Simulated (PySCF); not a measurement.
H2BFS, singlet, geometry from GFN2-xTB; B3LYP/6-31G, IEF-PCM(water) (PySCF).

Starting point, a job that works:

Here is a job for PySCF.
```python
from pyscf import gto, scf, dft, solvent

mol = gto.Mole()
mol.atom = '''
    B    -0.460523   -0.513993    0.395041
    F     0.462863   -1.213539    1.015742
    H    -1.582936   -0.796761    0.565810
    S     0.054614    0.817474   -0.664602
    H    -1.154042    1.208990   -1.049057
'''
mol.basis = '6-31g'
mol.charge = 0
mol.spin = 0
mol.verbose = 4
mol.build()

mf = dft.RKS(mol)
mf.xc = 'b3lyp'
mf = mf.PCM()
mf.with_solvent.method = 'IEF-PCM'
mf.with_solvent.eps = 78.3553
mf.kernel()
```

It converges to -524.10331 Eh.

Edit:
```diff
 mf = mf.PCM()
-mf.with_solvent.method = 'IEF-PCM'
+mf.with_solvent.method = 'IEFPCM-SMD'
 mf.with_solvent.eps = 78.3553
```

**Question.** Predict the outcome of the edited job.

**Answer.** The model's name is misspelt. The program stops before any SCF cycle: `RuntimeError: Unknown implicit solvent model: IEFPCM-SMD`.

Edit:
```diff
 mf.with_solvent.method = 'IEF-PCM'
-mf.with_solvent.eps = 78.3553
+mf.with_solvent.eps = 1.78
 mf.kernel()
```

**Question.** Predict the outcome of the edited job.

**Answer.** The optical dielectric constant of water was typed for the static one. The run ends without an error, but with the wrong result: -524.09970 Eh against -524.10331 Eh for the correct input (2.26 kcal/mol).

Edit:
```diff
 mf.xc = 'b3lyp'
-mf = mf.PCM()
-mf.with_solvent.method = 'IEF-PCM'
-mf.with_solvent.eps = 78.3553
+mf.PCM()
 mf.kernel()
```

**Question.** What does the program do after this edit?

**Answer.** mf.PCM() returns a new object, which wasn't kept. The run ends without an error, but with the wrong result: -524.09805 Eh against -524.10331 Eh for the correct input (3.30 kcal/mol).
